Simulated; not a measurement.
Consider the silylene formation by 1,1-elimination: `C[SiH2][SiH]1[CH2][AlH]1` → `C[SiH]1[CH2][AlH]1` + `[SiH2]`.

Calculated with an electronic-structure code (gas phase, PBE0-D4/def2-TZVP geometries, no zero-point term in ΔE). CBS: MP2 limit from def2 TZ/QZ plus the TZ coupled-cluster correction, frozen cores. This one scheme is used for every species. Functionals use def2-TZVPP. Each species was taken in one conformer, which may not be the lowest.

| level | ΔE (eV) | difference from CCSD(T)/CBS |
| --- | --- | --- |
| r2SCAN-D4 | 2.86 | 0.25 |
| ωB97X-V | 2.70 | 0.09 |
| PBE | 2.66 | 0.05 |
| PBE0 | 2.73 | 0.12 |
| SCS-MP2/def2-TZVPP | 2.56 | -0.05 |
| CCSD/def2-TZVPP | 2.47 | -0.14 |
| CCSD(T)/def2-TZVPP | 2.54 | -0.07 |
| MP2/def2-QZVPP | 2.75 | 0.14 |
| SCS-MP2/def2-QZVPP | 2.60 | -0.01 |
| HF/CBS(def2) | 2.30 | -0.31 |
| CCSD(T)/CBS | 2.61 | 0 |

Largest T1 diagnostic among the species: 0.014.

From PBE to PBE0 (25 % exact exchange), in def2-TZVPP and without D4, ΔE moves by +0.07 eV. In def2-TZVPP, CCSD(T) changes the Hartree–Fock value by +0.24 eV (the triples alone add +0.07 eV) and MP2 changes it by +0.41 eV. The D4 term adds +0.15 eV with B3LYP and +0.09 eV with PBE0; it sums over pairs of atoms, weighted by their polarisabilities, and B3LYP, whose exchange is more repulsive, gets the larger term.

B3LYP here is the variant with VWN-RPA as its local correlation; programs differ in this.

CCSD(T)/CBS has its own doubt, a few kJ/mol and more with outer-core shells, so smaller differences from it don't rank the levels.

Wall times of runs on species here (3 to 14 atoms): CCSD(T)/def2-QZVPP single point, 2.1 s on 2 threads; r2SCAN-D4/def2-TZVPP single point (3 runs), 0.55 to 7.5 s each on 2 to 4 threads; PBE0-D4/def2-TZVP relaxation (3 runs), 1.3 to 62 s each on 2 to 4 threads; CCSD(T)/def2-TZVPP single point (3 runs), 0.35 s to 14 min each on 2 to 4 threads. They ran on AMD EPYC 9B14 or Arm Neoverse V1 (where recorded). Some hosts were shared, so the times are rough. The program was a development build.
